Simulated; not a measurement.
Dispersion coefficients C6 (hartree bohr^6) between ground-configuration atoms and ions, from the Casimir-Polder integral (3/pi) of alpha_A(iw) alpha_B(iw). All-electron calculation, scalar-relativistic Kohn-Sham, LB94 model potential, spin-unpolarised, spherical densities, finite nucleus; Fermi nuclear charge, rms radius of each element as measured or else 0.836 A^(1/3) + 0.57 fm. Program: a radial shooting solver on a logarithmic mesh with Libxc functionals. Response by self-consistent Sternheimer equations with the Hartree and adiabatic LDA kernel, the relativistic mass of each level held fixed and spin-orbit coupling left out.

| C6 | Zn | Ga+ | Ge2+ | As3+ | Se4+ | Br5+ | Kr6+ | Rb7+ | Sr8+ |
|---|---|---|---|---|---|---|---|---|---|
| Zn | 179.8 |  |  |  |  |  |  |  |  |
| Ga+ | 108.5 | 67.11 |  |  |  |  |  |  |  |
| Ge2+ | 73.75 | 46.37 | 32.40 |  |  |  |  |  |  |
| As3+ | 53.60 | 34.12 | 24.04 | 17.96 |  |  |  |  |  |
| Se4+ | 40.70 | 26.16 | 18.56 | 13.93 | 10.86 |  |  |  |  |
| Br5+ | 31.88 | 20.65 | 14.74 | 11.12 | 8.695 | 6.983 |  |  |  |
| Kr6+ | 25.57 | 16.68 | 11.96 | 9.054 | 7.105 | 5.722 | 4.700 |  |  |
| Rb7+ | 20.89 | 13.70 | 9.871 | 7.498 | 5.901 | 4.764 | 3.921 | 3.278 |  |
| Sr8+ | 17.32 | 11.43 | 8.261 | 6.294 | 4.966 | 4.018 | 3.314 | 2.775 | 2.353 |

Static polarisabilities (bohr^3): Zn ([Ar] 3d10 4s2) 28.20, Ga+ ([Ar] 3d10 4s2) 14.39, Ge2+ ([Ar] 3d10 4s2) 8.855, As3+ ([Ar] 3d10 4s2) 6.001, Se4+ ([Ar] 3d10 4s2) 4.320, Br5+ ([Ar] 3d10 4s2) 3.243, Kr6+ ([Ar] 3d10 4s2) 2.510, Rb7+ ([Ar] 3d10 4s2) 1.989, Sr8+ ([Ar] 3d10 4s2) 1.607. The combination rule 2 Ca Cb / ((alpha_b/alpha_a) Ca + (alpha_a/alpha_b) Cb) gives 7.090 for Se4+-Kr6+, against 7.105 from the integral.

Cost: 9 timed runs behind this took 0.32 to 0.36 s of wall time each (median 0.33 s), on one thread (processor not recorded).
